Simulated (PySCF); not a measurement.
Molecule: `CC(C)(C)[SiH2][PH3+]`, [C$_{4}$H$_{14}$PSi]+.

Cartesian coordinates in Å; atom numbers follow the order of the lines, from 1:
```xyz
20

C    -0.5745    0.3214   -1.6420
C    -0.6792    0.1642   -0.1225
C    -0.9953   -1.2830    0.2651
C    -1.7466    1.1179    0.4431
Si    0.9189    0.7269    0.7044
P     2.6191   -0.6694   -0.0704
H    -1.5456    0.0780   -2.1032
H    -0.3203    1.3500   -1.9417
H     0.1659   -0.3630   -2.0878
H    -1.9777   -1.5669   -0.1463
H    -1.0457   -1.4253    1.3559
H    -0.2641   -1.9990   -0.1451
H    -1.5471    2.1709    0.1877
H    -1.8463    1.0360    1.5372
H    -2.7267    0.8598    0.0086
H     1.0394    0.4892    2.1679
H     1.4628    2.0481    0.2903
H     2.8009   -0.6386   -1.4704
H     3.8999   -0.3769    0.4495
H     2.4301   -2.0368    0.2269
```

Total charge +1.

Geometry PBE0-D3(BJ)/def2-SVP throughout; GIAO in PySCF, gas phase, one conformer, non-relativistic; equivalent atoms averaged; basis pcSseg-1.

(1) How do the shifts δ (against TMS, H3PO4 at the same level) depend on the functional? (ppm; last column core-seconds on shared hosts with different chips, so compare them loosely; the GGAs took longer than the global hybrids here, which isn't the general rule, and the cause wasn't traced)

(2) Which nucleus moves most, in ppm?

Answers

(1) 
```tsv
functional	kind	C1/C3/C4	C2	Si5	P6	H18/H19/H20	H16/H17	H7/H8/H9/H10/H11/H12/H13/H14/H15	core-s
HF	Hartree–Fock	24.2	10.8	-25.7	-154.9	5.01	4.46	1.28	10
LDA	LDA	29.3	28.9	-33.4	-203.0	5.08	5.16	1.45	24
PBE	GGA	28.5	27.3	-34.2	-180.0	5.00	4.94	1.45	32
BLYP	GGA	28.7	28.7	-31.9	-169.8	4.91	4.81	1.44	32
BP86	GGA	28.6	27.8	-33.3	-178.3	5.00	4.93	1.46	30
OPBE	GGA	26.4	23.9	-33.9	-168.4	5.07	4.91	1.43	32
KT2	GGA	28.7	28.2	-36.3	-178.3	4.99	4.92	1.49	44
KT3	GGA	27.4	26.4	-34.1	-161.3	4.95	4.74	1.45	43
B97-D	GGA	27.9	26.8	-30.3	-161.8	4.97	4.76	1.45	44
B3LYP	global hybrid	27.7	24.5	-29.2	-171.1	4.95	4.74	1.40	30
PBE0	global hybrid	27.2	22.2	-30.8	-179.8	5.03	4.84	1.39	28
mPW1PW91	global hybrid	27.1	22.1	-29.8	-176.1	5.02	4.80	1.39	28
WP04	global hybrid	26.8	27.4	-21.8	-137.3	4.77	4.27	1.37	25
B97-2	global hybrid	27.0	22.5	-29.6	-169.6	5.02	4.74	1.40	27
BHandHLYP	global hybrid	26.4	19.1	-26.7	-168.4	4.97	4.62	1.35	25
CAM-B3LYP	range-separated hybrid	26.8	20.7	-27.4	-180.1	4.96	4.73	1.36	38
wB97X-D	range-separated hybrid	26.9	19.9	-27.7	-180.7	4.99	4.79	1.36	35
LC-wPBE	range-separated hybrid	25.3	15.6	-27.5	-189.2	5.03	4.75	1.32	50
```

(2) P6 (phosphorus bonded to Si, 3 H): from -203.0 ppm with LDA to -137.3 ppm with WP04. The smallest spread is 0.21 ppm, at H7/H8/H9/H10/H11/H12/H13/H14/H15. Proton shifts span only some 12 ppm, so a few tenths of a ppm matter as much there as several ppm in carbon.
